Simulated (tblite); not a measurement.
C₄H₁₁N₂OSi (doublet state).
Bonds: C1–N2, N2–C3, N2–Si4, Si4–N5, N5–C6, C6–C7, C6–O8 (double). Hydrogens: H9, H10 on C1; H11, H12, H13 on C3; H14, H15 on Si4; H16 on N5; H17, H18, H19 on C7.
Bond orders are those of one Lewis drawing.

Computed with GFN2-xTB (tblite), gas phase: L-BFGS steps from a force-field or distance-geometry start until the largest atomic force falls under 0.01 eV/Å.

Geometry at step 12:
```
atom  x, y, z in Å
C1     -1.9976    1.1375   -0.3208
N2     -1.6761   -0.1937   -0.2659
C3     -2.7942   -1.0849   -0.0975
Si4    -0.1267   -0.7967   -0.7737
N5      1.0031    0.1342    0.1918
C6      2.3435    0.0374    0.0137
C7      3.1655    0.8967    0.9462
O8      2.8177   -0.6935   -0.8275
H9     -1.2674    1.8171   -0.6976
H10    -3.0169    1.4282   -0.1818
H11    -3.5184   -0.6564    0.5955
H12    -3.3133   -1.2571   -1.0461
H13    -2.4519   -2.0364    0.2991
H14    -0.0927   -2.2128   -0.4040
H15     0.1134   -0.5385   -2.2033
H16     0.6797    0.7320    0.9387
H17     4.0686    1.2217    0.4450
H18     2.6076    1.7637    1.2818
H19     3.4465    0.3107    1.8167
```

**Question.** What forces act on the atoms?

**Answer.** 
```csv
atom,Fx (eV/Å),Fy (eV/Å),Fz (eV/Å)
C1,0.058,-0.087,0.041
N2,-0.056,-0.034,-0.028
C3,-0.069,-0.056,0.025
Si4,0.079,-0.082,-0.070
N5,-0.123,-0.042,-0.056
C6,-0.135,0.034,0.008
C7,0.027,0.031,0.020
O8,-0.058,-0.002,0.000
H9,0.043,0.133,-0.005
H10,-0.026,0.081,-0.018
H11,0.025,0.029,0.070
H12,0.066,-0.040,-0.007
H13,-0.013,-0.050,-0.054
H14,0.007,0.118,-0.012
H15,0.072,-0.004,0.167
H16,-0.019,-0.012,-0.070
H17,0.137,-0.020,-0.057
H18,-0.056,0.092,0.008
H19,0.042,-0.085,0.039
```

The largest, 0.18 eV/Å, acts on H15; the rms over all components is 0.064 eV/Å. The forces sum to zero within rounding, as they must for an isolated molecule in no field.

**Question.** Give the force on H15 in Eh/bohr and in nN.

**Answer.** 0.182 eV/Å ÷ 51.422 = 0.00354 Eh/bohr, and 0.182 eV/Å × 1.602 = 0.29 nN.

**Question.** How far is this geometry from the end of the optimisation?

**Answer.** 0.061 eV above it, and 0.378 Å rms away after alignment. The bonds farthest from their final lengths, with half the difference of the two atoms' forces along the bond (positive lengthens):

| bond | now (Å) | final (Å) | force along bond (eV/Å) |
| --- | --- | --- | --- |
| N5–C6 | 1.356 | 1.346 | -0.01 |
| Si4–H14 | 1.464 | 1.456 | -0.09 |
| Si4–H15 | 1.472 | 1.466 | -0.11 |
| C6=O8 | 1.211 | 1.216 | +0.03 |
| Si4–N5 | 1.754 | 1.750 | -0.05 |
| C7–H18 | 1.084 | 1.088 | +0.04 |

The angle farthest from its final value is Si4–N5–C6, 121.8° against 113.6°.

What follows is the cost of the whole relaxation. The run took 1.4 s of wall time on an Arm Neoverse N1 with one thread, shared host.
